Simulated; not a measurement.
Reactions of C3H5NSe, SMILES `CC([SeH])=C=N`.

Gas-phase electronic energies from the program, PBE0-D4/def2-TZVP geometries. CCSD(T)/CBS adds triple-zeta CCSD(T) − MP2 to the extrapolated MP2 energy (def2 sets, frozen cores). This one scheme is used for every species, atoms too. DFT in def2-TZVPP. B3LYP here is the variant with VWN-RPA as its local correlation; programs differ in this. Open shells (•) are unrestricted, without spin–orbit coupling. Spin–orbit coupling would lower the free atoms: a little for C; clearly for Se. For Ga, Se outer-core shells are correlated without core-valence functions, so the limit isn't a true one: a few kJ/mol of doubt a bond, and 10 to 20 or more in all where bonds break to atoms. Scalar relativity is left out up to krypton. Each species was taken in one conformer, which may not be the lowest.

| reaction | B2PLYP (eV) | B3LYP-D4 (eV) | ωB97M-V (eV) | CCSD(T)/CBS(def2) (eV) |
| --- | --- | --- | --- | --- |
| `CC([SeH])=C=N` + H–F → `N=C=C(F)[SeH]` + CH₄ | 0.74 | 0.69 | 0.73 | 0.89 |
| `CC([SeH])=C=N` → `C[Se]CC#N` | -0.97 | -0.82 | -0.94 | -1.04 |
| `CC([SeH])=C=N` + `BF` → `FB[SeH]` + `CC=C=N` | -1.16 | -1.13 | -1.17 | -1.16 |
| `CC([SeH])=C=N` → `C=C[Se]C=N` | 0.01 | 0.02 | 0.03 | -0.07 |
| `CC([SeH])=C=N` + `CO[SiH2]F` → `F[SiH2]OC[SeH]` + `CC=C=N` | 0.05 | 0.01 | 0.00 | 0.01 |
| `CC([SeH])=C=N` → 3 C• + 5 H• + N• + Se• | 39.82 | 40.36 | 40.21 | 40.03 |
| `CC([SeH])=C=N` + H₂ → `CC=C=N` + H₂Se | -0.63 | -0.58 | -0.63 | -0.59 |
| `CC([SeH])=C=N` + `C[O][GaH2]` → `C[O][GaH][SeH]` + `CC=C=N` | -1.51 | -1.48 | -1.50 | -1.54 |
| `CC([SeH])=C=N` + `[OH][Al]([F])[SiH3]` → `[OH][Al]([F])[SeH]` + `CC([SiH3])=C=N` | -1.64 | -1.59 | -1.68 | -1.68 |
| `CC([SeH])=C=N` + SiH₄ → `N=C=C([SiH3])[SeH]` + CH₄ | -0.68 | -0.69 | -0.68 | -0.68 |

Largest T1 diagnostic: 0.015, for `C[O][GaH2]`.

Wall-clock times of runs on species here (2 to 12 atoms): PBE0-D4/def2-TZVPP single point (20 runs), 0.05 to 7 s each; B3LYP-D4/def2-TZVPP single point (20 runs), 0.1 to 8 s each; B97M-V/def2-TZVPP single point (16 runs), 0.15 to 18 s each; PBE0-D4/def2-TZVP relaxation (20 runs), 0.15 to 66 s each; CCSD(T)/def2-TZVPP single point (20 runs), 0.1 s to 4.2 min each; PBE0-D4/def2-TZVP vibrational analysis (16 runs), 0.15 s to 3.4 min each. They ran on 2 to 4 threads of various AMD EPYC, Arm Neoverse and Intel Xeon processors (where recorded). Some hosts were shared, and the program was a development build.
